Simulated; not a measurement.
Cost and result for the atomization energy of C₃H₉AsO, SMILES `CC[AsH]OC` (14 atoms, 13 bonds).

Cartesian coordinates in Å:
```
C 0.036 -1.052 -1.854
C 0.741 -1.288 -0.531
As 1.079 0.393 0.417
O -0.636 0.582 0.941
C -0.975 1.828 1.500
H -0.926 -0.559 -1.699
H -0.154 -1.995 -2.373
H 0.631 -0.421 -2.520
H 1.714 -1.769 -0.672
H 0.149 -1.921 0.133
H 1.599 -0.289 1.694
H -0.551 1.957 2.504
H -2.064 1.867 1.582
H -0.644 2.669 0.877
```

The species carries charge 0 and has multiplicity 1. Correlated methods include outer-core shells of As, which these sets cover unevenly. Scalar relativity is left out up to krypton. Geometry: relaxed with PBE0-D4/def2-TZVP. It is one conformer, not always the lowest. Program: an electronic-structure code. All runs use 2 threads of an AMD EPYC 7R13 on a shared host and a share of an NVIDIA H100 80 GB. Times are those of one run each, without the atoms' runs, and a repeat can differ threefold. Electronic energies, without spin–orbit coupling; frozen cores. CCSD(T)/CBS adds CCSD(T) − MP2 in def2-TZVPP to the MP2 limit, and its time is that of the two runs behind it. T1 = 0.011. With those shells the extrapolation isn't a true limit. HSE06 is the plane-wave form, built on full-range PBE exchange.

CCSD(T)/CBS is a level of theory with its own doubt, some kJ/mol a heavy atom from the limit and from the frozen cores, so smaller differences don't rank the functionals.

```json
{"level": "HSE06-D4/def2-TZVPP", "functions": "298", "wall time": "11 s", "atomization (kJ/mol)": "5059.2", "difference from CCSD(T)/CBS": "7.9", "per bond": "0.6"}
{"level": "ωB97M-V/def2-TZVPP (with forces)", "functions": "298", "wall time": "12 s", "atomization (kJ/mol)": "5059.7", "difference from CCSD(T)/CBS": "8.4", "per bond": "0.6"}
{"level": "ωB97X-V/def2-TZVPP", "functions": "298", "wall time": "13 s", "atomization (kJ/mol)": "5074.6", "difference from CCSD(T)/CBS": "23.3", "per bond": "1.8"}
{"level": "CCSD(T)/def2-SVP", "functions": "133", "wall time": "15 s", "atomization (kJ/mol)": "4776.3", "difference from CCSD(T)/CBS": "-275.0", "per bond": "-21.2"}
{"level": "PBE-QIDH/def2-TZVPP", "functions": "298", "wall time": "16 s", "atomization (kJ/mol)": "5010.0", "difference from CCSD(T)/CBS": "-41.3", "per bond": "-3.2"}
{"level": "r2SCANh-D4/def2-TZVPP", "functions": "298", "wall time": "16 s", "atomization (kJ/mol)": "5028.7", "difference from CCSD(T)/CBS": "-22.6", "per bond": "-1.7"}
{"level": "LDA (SPW92)/def2-TZVPP", "functions": "298", "wall time": "19 s", "atomization (kJ/mol)": "5788.8", "difference from CCSD(T)/CBS": "737.5", "per bond": "56.7"}
{"level": "PBE0-D4/def2-TZVPP", "functions": "298", "wall time": "19 s", "atomization (kJ/mol)": "5057.1", "difference from CCSD(T)/CBS": "5.8", "per bond": "0.4"}
{"level": "r2SCAN-D4/def2-TZVPP (with forces)", "functions": "298", "wall time": "21 s", "atomization (kJ/mol)": "5058.3", "difference from CCSD(T)/CBS": "7.0", "per bond": "0.5"}
{"level": "B97M-V/def2-TZVPP", "functions": "298", "wall time": "21 s", "atomization (kJ/mol)": "5067.7", "difference from CCSD(T)/CBS": "16.4", "per bond": "1.3"}
{"level": "CCSD(T)/def2-TZVPP", "functions": "298", "wall time": "21 s", "atomization (kJ/mol)": "4933.7", "difference from CCSD(T)/CBS": "-117.6", "per bond": "-9.0"}
{"level": "MP2/def2-QZVPP", "functions": "587", "wall time": "51 s", "atomization (kJ/mol)": "5039.8", "difference from CCSD(T)/CBS": "-11.5", "per bond": "-0.9"}
{"level": "CCSD(T)/CBS(def2)", "functions": "–", "wall time": "71 s", "atomization (kJ/mol)": "5051.3", "difference from CCSD(T)/CBS": "0.0", "per bond": "0.0"}
```

At CCSD(T), def2-SVP lies −275.0 kJ/mol from the extrapolated value and def2-TZVPP −117.6 kJ/mol: correlation converges slowly with the basis, and small sets miss more of it in the bonded molecule than in its fragments. From PBE to PBE0 (25 % exact exchange), in def2-TZVPP and without D4, the atomization energy moves by −84.0 kJ/mol: exact exchange takes away binding that semilocal exchange gives to molecules. The D4 term adds +43.7 kJ/mol with B3LYP and +23.0 kJ/mol with PBE0; it sums over pairs of atoms, weighted by their polarisabilities, and B3LYP, whose exchange is more repulsive, gets the larger term.

B3LYP here is the variant with VWN-RPA as its local correlation; programs differ in this.
